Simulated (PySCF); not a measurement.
**[Gd(mal)]2+ at several levels of theory**

Computed with PySCF 2.14.0 (density fitting, no spin-orbit coupling) at the geometry relaxed with PBE:

```xyz
9
[Gd(mal)]2+ (singlet in the valence; each metal's 4f electrons, 7 of them, lie in its core potential, out of spins and levels)
Gd    0.0000    0.0000   -0.5441
O     1.3167    0.0000    1.0665
O    -1.3167    0.0000    1.0665
C     1.2293    0.0000    2.3805
C    -1.2293    0.0000    2.3805
C     0.0000    0.0000    3.0563
H     2.1959    0.0000    2.9250
H    -2.1959    0.0000    2.9250
H     0.0000    0.0000    4.1577
```

| level | basis | state | HOMO (eV) | gap (eV) | charge on Gd1 (e) | population of f-type functions on Gd1 (polarisation alone where 4f lies in the core) | dipole about the centre of mass (D) | largest force component (eV/Å) |
| --- | --- | --- | --- | --- | --- | --- | --- | --- |
| PBE | Gd lcecp-1-SVP with ECP53, O def2-SVP, C def2-SVP, H def2-SVP | singlet | -15.95 | 2.64 | 1.73 | 0.06 | 0.42 | 0.01 |
| M06-L | the same | singlet | -15.91 | 2.99 | 1.92 | 0.05 | 0.43 | 0.88 |
| CAM-B3LYP | the same | singlet | -17.97 | 6.62 | 1.85 | 0.06 | 0.43 | 0.51 |
| BP86 | the same | singlet | -16.03 | 2.67 | 1.74 | 0.06 | 0.39 | 0.12 |
| PBE | Gd lcecp-1-TZVP with ECP53, O def2-TZVP, C def2-TZVP, H def2-TZVP | singlet | -15.85 | 2.64 | 1.89 | 0.06 | 0.37 | 0.40 |

In the lcecp rows the 4f levels are missing from HOMO and gap, and the state counts the valence alone.

Charges are Mulliken's, which hang on the basis. The relaxation used the grid (50, 194), these runs (75, 302) or, all-electron (x2c bases, spin-free X2C Hamiltonian), (99, 590).

Q: What does PBE0 with Gd lcecp-1-SVP with ECP53, O def2-SVP, C def2-SVP, H def2-SVP give here?

A: state singlet, HOMO (eV) -16.84, gap (eV) 4.47, charge on Gd1 (e) 1.86, population of f-type functions on Gd1 (polarisation alone where 4f lies in the core) 0.06, dipole about the centre of mass (D) 0.19, largest force component (eV/Å) 0.59. Time: 5.7 s on 2 threads of Intel(R) Xeon(R) 6975P-C (Granite Rapids), on a shared host, from an already converged density.

In the first row's basis the gap widens with exact exchange: 2.6 to 3.0 eV for PBE, BP86, M06-L (none); 4.5 eV for PBE0 (a fixed share); 6.6 eV for CAM-B3LYP (rising or full at long range).

An lcecp potential fixes the number of 4f electrons, so in runs with it no electron can move into or out of that shell.
